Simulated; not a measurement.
Reactions of C$_{3}$H$_{6}$FGa (`C=[CH][Ga]([CH3])[F]`).

Program: an electronic-structure code. Geometries: PBE0-D4/def2-TZVP. ΔE: electronic, gas phase. CCSD(T)/CBS adds triple-zeta CCSD(T) − MP2 to the extrapolated MP2 energy (def2 sets, frozen cores). This one scheme is used for every species, atoms too. For atomizations the MP2-based limit and the directly extrapolated one differ by several kJ/mol either way, and by 10 to 25 for some Ge, Se and Sn compounds, so smaller differences from it don't rank the levels. Open shells (•) are unrestricted, without spin–orbit coupling. Spin–orbit coupling would lower the free atoms: a little for C, F; clearly for Ga. def2 core potentials past Kr. Bonds to Br, Ga, Se, Te are less sure, by a few kJ/mol each and by 10 to 20 or more in all where they break to atoms, as the def2 sets lack core-valence functions. Scalar relativity is left out up to krypton. One conformer a species, not always the lowest.

**Question.** Order these by ΔE at CCSD(T)/CBS, lowest first. (Best estimate.)
A. `C=[CH][Ga]([CH3])[F]` + H₂ → `C=[CH][GaH][F]` + CH₄
B. `C=[CH][Ga]([CH3])[F]` + H₂Se → `[CH3][Ga]([F])[SeH]` + ethylene
C. `C=[CH][Ga]([CH3])[F]` → 3 C• + F• + Ga• + 6 H•
D. `C=[CH][Ga]([CH3])[F]` + HBr → `C=[CH][Ga]([F])[Br]` + CH₄
E. `C=[CH][Ga]([CH3])[F]` + `C[SiH2][TeH]` → `C=C[Te][SiH2]C` + `[CH3][GaH][F]`
F. `C=[CH][Ga]([CH3])[F]` + H–F → `C=[CH][Ga]([F])[F]` + CH₄

**Answer.** D (-137.1 kJ/mol), B (-107.3 kJ/mol), F (-89.5 kJ/mol), A (-23.0 kJ/mol), E (+36.1 kJ/mol), C (+4209.6 kJ/mol).

Largest T1 diagnostic: 0.014, for `C=[CH][Ga]([F])[F]`.

Wall times of runs on species here (2 to 13 atoms): PBE0-D4/def2-TZVP relaxation (14 runs), 0.15 to 91 s each on 2 to 4 threads, plus one NVIDIA H100 GPU for 2 of the runs; PBE0-D4/def2-TZVP vibrational analysis (14 runs), 0.15 s to 3.7 min each on 2 to 4 threads, plus one NVIDIA H100 GPU for 2 of the runs. They ran on various AMD EPYC, Arm Neoverse and Intel Xeon processors (where recorded). Some hosts and some GPUs were shared with other jobs. The program was a development build.
